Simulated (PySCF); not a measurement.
Order these species by their calculated properties.

All species are isolated and taken at one optimised geometry, non-relativistic unless stated. Electronic properties by PySCF.

Dipoles, sizes and rotational constants follow the conformer. The torsions of the flexible species, by atom-mapped SMILES:
- `[CH3:1][CH:2]([CH3:3])/[C:4]([F:5])=[P:6]/[N:7]([CH3:8])[CH3:9]`: C1–C2–C4–F5 171°, C4–P6–N7–C8 -20°
- `[CH3:1][Si@@H:2]([NH2:3])[Si@@H:4]([CH3:5])[CH2:6][SiH3:7]`: C1–Si2–Si4–C5 -57°, Si2–Si4–C6–Si7 67°, H–N3–Si2–C1 -46°, H–N3–Si2–C1 176°
- `[CH3:1][C:2]1([N:3]([SiH3:4])[SiH3:5])[CH2:6][CH2:7]1`: C1–C2–N3–Si4 80°
- `[CH3:1]/[N:2]=[CH:3]/[C@@H:4]1[CH2:5][Si@@H:6]([CH2:7][F:8])[NH:9]1`: N2–C3–C4–C5 104°, C5–Si6–C7–F8 -103°
- `[CH3:1][O:2][C@@:3]1([C:4](=[O:5])[Cl:6])[CH2:7][C@@:8]1([CH3:9])[F:10]`: C1–O2–C3–C4 -81°, O2–C3–C4–O5 170°
- `[H]/[N:1]=[CH:2]\[CH:3]1[CH2:4][CH2:5][CH2:6]1`: N1–C2–C3–C4 27°
- `[CH3:1][CH2:2][CH2:3][CH2:4][C:5]#[N:6]`: C1–C2–C3–C4 -178°, C2–C3–C4–C5 65°
- `[CH3:1][CH:2]([CH3:3])[Si:4]([NH2:5])([SiH3:6])[SiH3:7]`: C1–C2–Si4–N5 -176°, H–N5–Si4–C2 49°, H–N5–Si4–C2 -174°
- `[CH:1]#[C:2]/[C:3]([CH3:4])=[C:5](\[C:6]#[N:7])[CH:8]=[CH2:9]`: C3–C5–C8–C9 180°
- `[CH:1]#[C:2][c:3]1[cH:4][cH:5][cH:6][c:7]([NH2:8])[cH:9]1`: H–N8–C7–C6 22°, H–N8–C7–C6 162°

The conformers of `C=C[Si@@H]1NC[C@@H](CF)N1` aren't listed.

(1) Rank by HOMO–LUMO gap, highest first (PBE0/pcSseg-1 at GFN2-xTB geometries).
A. `C[Si@@H](N)[Si@@H](C)C[SiH3]`
B. `N1[Si@@H](C[C@H]1/C=N/C)CF`
C. `C=C[Si@@H]1NC[C@@H](CF)N1`
D. `CC1(N([SiH3])[SiH3])CC1`
E. `CO[C@@]1(C(=O)Cl)C[C@@]1(C)F`
F. `CC(C)/C(F)=P/N(C)C`

(2) By how much do the two ends of that ranking differ?

(3) Rank by smallest rotational constant, highest first (GFN2-xTB).
A. `C/N=C/[C@@H]1C[Si@@H](CF)N1`
B. `C[Si@@H](N)[Si@@H](C)C[SiH3]`
C. `[H]/N=C\C1CCC1`
D. `N#CCCCC`

(4) By how much do the two ends of that ranking differ?

(5) Rank by dipole moment, lowest first (PBE0/pcSseg-1 at GFN2-xTB geometries).
A. `CC(C)[Si](N)([SiH3])[SiH3]`
B. `C/N=C/[C@@H]1C[Si@@H](CF)N1`
C. `[H]/N=C\C1CCC1`
D. `C[Si@@H](N)[Si@@H](C)C[SiH3]`
E. `CC1(N([SiH3])[SiH3])CC1`

(6) Give the two extremes of that set in atomic units.

(7) Rank by HOMO energy, highest first (PBE0/pcSseg-1 at GFN2-xTB geometries).
A. `C[Si@@H](N)[Si@@H](C)C[SiH3]`
B. `C#C/C(C)=C(\C#N)C=C`
C. `C=C[Si@@H]1NC[C@@H](CF)N1`
D. `CC(C)/C(F)=P/N(C)C`
E. `O(C)[C@@]1([C@](F)(C1)C)C(Cl)=O`
F. `CCCCC#N`
G. `C#CC1=CC=CC(N)=C1`
H. `[H]/N=C\C1CCC1`

(8) Give the two extremes of that set in hartree.

Answers

(1) D (7.36 eV), A (7.14 eV), B (6.77 eV), E (6.62 eV), C (6.11 eV), F (4.98 eV).

(2) By 2.38 eV, between `CC1(N([SiH3])[SiH3])CC1` and `CC(C)/C(F)=P/N(C)C`.

(3) C (2.166 GHz), D (1.592 GHz), B (0.664 GHz), A (0.583 GHz).

(4) By 1.583 GHz, between `[H]/N=C\C1CCC1` and `C/N=C/[C@@H]1C[Si@@H](CF)N1`.

(5) E (0.88 D), D (1.23 D), A (1.48 D), C (2.60 D), B (2.76 D).

(6) `CC1(N([SiH3])[SiH3])CC1`: 0.35 au; `C/N=C/[C@@H]1C[Si@@H](CF)N1`: 1.08 au.

(7) D (-5.60 eV), G (-6.07 eV), C (-6.57 eV), B (-6.92 eV), A (-7.04 eV), H (-7.20 eV), E (-7.97 eV), F (-9.18 eV).

(8) `CCCCC#N`: -0.338 Eh; `CC(C)/C(F)=P/N(C)C`: -0.206 Eh.

Cost: 11 timed runs behind this (PBE0/pcSseg-1 NMR shielding; inputs of 15 to 22 atoms) needed 15 s to 2.8 min of wall time each (median 43 s), on one thread of various AMD EPYC, Arm Neoverse and Intel Xeon processors (where recorded). Some hosts were shared with other jobs, which can slow a run.
